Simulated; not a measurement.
Ag(CO)(vinyl) (C3H3AgO). Charge 0, multiplicity 1. Geometry r2SCAN-D4/def2-SVP.

```tsv
atom	x (Å)	y (Å)	z (Å)
Ag1	-0.553	-0.946	0.387
C2	-1.050	-2.428	1.648
O3	-1.312	-3.262	2.372
C4	-0.024	0.568	-0.883
C5	0.883	1.530	-0.623
H6	-0.505	0.629	-1.873
H7	1.435	1.588	0.324
H8	1.125	2.320	-1.351
```

In the def2 sets Ag takes a core potential; there is no spin–orbit coupling. HSE06 is defined as in plane-wave codes, on full-range PBE exchange.

(1) Estimate the orbital energies around the gap (eV) with LDA (SPW92)/def2-TZVP, PBE-D4/def2-TZVP, revPBE-D4/def2-TZVP, PBE0-D4/def2-TZVPD, HSE06-D4/def2-TZVP.

Results:

(1) 
| orbital | LDA (SPW92)/def2-TZVP | PBE-D4/def2-TZVP | revPBE-D4/def2-TZVP | PBE0-D4/def2-TZVPD | HSE06-D4/def2-TZVP |
| --- | --- | --- | --- | --- | --- |
| HOMO−9 | -12.62 | -12.46 | -12.40 | -14.39 | -13.96 |
| HOMO−8 | -10.50 | -10.34 | -10.28 | -11.88 | -11.46 |
| HOMO−7 | -9.38 | -9.19 | -9.12 | -10.72 | -10.30 |
| HOMO−6 | -9.17 | -8.90 | -8.82 | -10.52 | -10.10 |
| HOMO−5 | -8.66 | -8.43 | -8.35 | -10.08 | -9.65 |
| HOMO−4 | -8.50 | -8.28 | -8.20 | -10.08 | -9.65 |
| HOMO−3 | -8.50 | -8.28 | -8.20 | -9.96 | -9.55 |
| HOMO−2 | -8.13 | -7.94 | -7.86 | -9.38 | -8.97 |
| HOMO−1 | -6.19 | -5.93 | -5.84 | -6.86 | -6.44 |
| HOMO | -5.79 | -5.55 | -5.47 | -6.53 | -6.12 |
| LUMO | -3.52 | -3.26 | -3.16 | -2.34 | -2.69 |
| LUMO+1 | -3.51 | -3.25 | -3.15 | -2.33 | -2.69 |
| LUMO+2 | -0.83 | -0.55 | -0.45 | 0.42 | 0.11 |
| LUMO+3 | -0.15 | 0.00 | 0.04 | 0.42 | 0.33 |
| LUMO+4 | -0.05 | 0.06 | 0.11 | 0.63 | 0.45 |
| LUMO+5 | 0.47 | 0.61 | 0.65 | 0.74 | 0.99 |

Cost: 5 timed runs behind this (inputs of 8 atoms) took 0.75 to 2.1 s of wall time each (median 1.2 s), on 4 threads of Arm Neoverse V2. Among them: PBE-D4/def2-TZVP single point, 1.2 s; revPBE-D4/def2-TZVP single point, 1.2 s; PBE0-D4/def2-TZVPD single point, 2.1 s. Launch command: `dft run in.yaml --threads 4 --pin off --events-out ev --progress --plain --max-ram 3916MiB`. Each time covers all that its run computed. The hosts were shared, so the times are rough. The program was a development build.
